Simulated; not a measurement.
Species: Es LXI. Configuration: [Kr] 4d3. All-electron calculation, Dirac Kohn-Sham, relativistic LDA (MacDonald-Vosko exchange, VWN5 correlation), spin-unpolarised, spherical densities, finite nucleus; open shells fill j = l - 1/2 first; Fermi nuclear charge, rms radius 5.85 fm (estimated from 0.836 A^(1/3) + 0.57 fm). Program: a radial shooting solver on a logarithmic mesh with Libxc functionals.

Normalised radial functions P(r) = r R(r) (large component), r in bohr:

```
   r/bohr * 3d3/2, o 4d3/2 (the largest magnitude, 2.93, reaches the edge; | marks zero, & curves that meet)
 0.001487                             &
 0.001875                             &
 0.002384                             &
  0.00303                             &
 0.003821                             &
 0.004858                             &
 0.006176                             &
 0.007788                             &
 0.009901                             o*
  0.01259                             |&
  0.01587                             |o*
  0.02018                             | o*
  0.02565                             |   o*
  0.03235                             |    o  *
  0.04113                             |       o   *
  0.05228                             |          o     *
  0.06593                             |            o        *
  0.08382                             |            o            *
   0.1066                             |        o                 *
   0.1355                             | o                     *
   0.1708                     o       |                 *
   0.2172            o                |         *
   0.2761         o                   |   *
   0.3482             o               |*
   0.4426                     o       *
   0.5626                          o  *
   0.7096                            o*
    0.902                             &
```

3d3/2: eigenvalue -7908.3 eV, 0 radial nodes, <r> = 0.121 bohr, 90 % of the charge inside 0.187 bohr. 4d3/2: eigenvalue -3910.0 eV, 1 radial node at r = 0.141 bohr, <r> = 0.272 bohr, 90 % of the charge inside 0.396 bohr.

Run time: the calculation behind this took 0.11 s on one thread (processor not recorded).
